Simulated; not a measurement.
Coupled-cluster diagnostics for GeHMe2(NHMe) (C₃H₁₁GeN).

Geometry of the singlet (PBE0-D4/def2-SVP):

```csv
atom,x (Å),y (Å),z (Å)
C1,-0.024,-2.222,0.561
C2,0.820,0.692,1.610
C3,-0.486,1.485,-1.791
Ge4,-0.385,-0.312,0.435
N5,-0.221,0.141,-1.341
H6,-1.847,0.021,0.815
H7,-0.196,-2.582,1.586
H8,1.022,-2.435,0.295
H9,-0.680,-2.781,-0.122
H10,0.636,0.433,2.665
H11,0.668,1.775,1.492
H12,1.870,0.462,1.375
H13,0.579,-0.276,-1.806
H14,-0.623,1.517,-2.886
H15,-1.429,1.848,-1.349
H16,0.294,2.235,-1.538
```

Correlated methods freeze 13 core orbitals; core or outer-core shells of Ge are correlated, in sets that lack core-valence functions.

(1) Estimate the CCSD(T) correlation energy, the shares of MP2 and (T), T1 and the reference's ⟨S²⟩ for: charge 0, singlet, own geometry in def2-SVP; and the rough time on 4 threads of Arm Neoverse V1 on a shared host.

## Answers

(1) 
| state | basis | correlation (eV) | MP2 share (%) | (T) share (%) | T1 | ⟨S²⟩ (pure) | wall time |
| --- | --- | --- | --- | --- | --- | --- | --- |
| charge 0, singlet, own geometry | def2-SVP | -25.250 | 91.0 | 2.8 | 0.009 | 0.00 (0.00) | 31 s |
Customary marks for T1 are 0.02 (closed shells), 0.045 (open shells) and about 0.05 (3d metals). T1 stays under 0.02 throughout.
